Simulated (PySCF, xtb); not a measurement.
Al(H)2(OH)(HOMe) (CH7AlO2), SMILES CO.[OH][AlH2] (of its parts, which are bonded in the computed structure), neutral, multiplicity 1.

xtb with GFN2-xTB at its own geometry gives an orbital gap of 6.93 eV and a dipole moment of 5.17 D.

Geometry optimised at B3LYP-D3(BJ)/def2-SVP. The structure was generated by enumeration; whether it is a known compound was not checked.

Problem. What does PBE/def2-TZVP (PySCF) give? (Estimate from the structure and the level; the computed values follow.)

Solution. gap 4.89 eV (levels -5.83 and -0.93 eV), dipole 4.16 D.
